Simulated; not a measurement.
`C[Te]B(O)O` + `CC(C)[O][Al]([CH3])[F]` → `CC(C)[Te]B(O)O` + `C[O][Al]([CH3])[F]`  (redistribution)

Computed with an electronic-structure code on PBE0-D4/def2-TZVP structures; ΔE is electronic, products minus reactants. CCSD(T)/CBS is the MP2 limit (def2-TZVPP, def2-QZVPP) plus CCSD(T) − MP2 in def2-TZVPP, frozen cores. Functionals use def2-TZVPP. def2 core potentials past Kr. For Te outer-core shells are correlated without core-valence functions, which leaves a few kJ/mol of doubt a bond. One conformer a species, not always the lowest.

**Question.** Is it downhill or uphill in electronic energy at CCSD(T)/CBS, and by how much? (Best estimate.)

**Answer.** Computed: Uphill: ΔE = +21.7 kJ/mol.

**Question.** What do these levels give: PBE-QIDH, BLYP, r2SCAN, PBE0, MP2/def2-SVP, HF/CBS(def2)? (Best estimate.)

**Answer.** The program gave: PBE-QIDH 23.3, BLYP 26.8, r2SCAN 27.3, PBE0 26.3, MP2/def2-SVP 20.2, HF/CBS(def2) 32.4 kJ/mol.

Largest T1 diagnostic among the species: 0.012.

The D4 term adds −3.9 kJ/mol with B3LYP and −2.1 kJ/mol with PBE0; it sums over pairs of atoms, weighted by their polarisabilities, and B3LYP, whose exchange is more repulsive, gets the larger term. In def2-TZVPP, CCSD(T) changes the Hartree–Fock value by −10.4 kJ/mol (the triples alone add −1.8 kJ/mol) and MP2 changes it by −15.7 kJ/mol.

B3LYP here is the variant with VWN-RPA as its local correlation; programs differ in this.

Wall times of runs on species here (10 to 17 atoms): PBE0-D4/def2-TZVPP single point (4 runs), 1.9 to 31 s each on 3 to 4 threads, plus one NVIDIA H100 GPU for 2 of the runs; PBE0-D4/def2-TZVP vibrational analysis (3 runs), 1.7 to 2.9 min each on 3 to 4 threads, plus one NVIDIA H100 GPU for one of the runs. The processor was Arm Neoverse V2 (where recorded). Some hosts and some GPUs were shared, so the times are rough. The program was a development build.
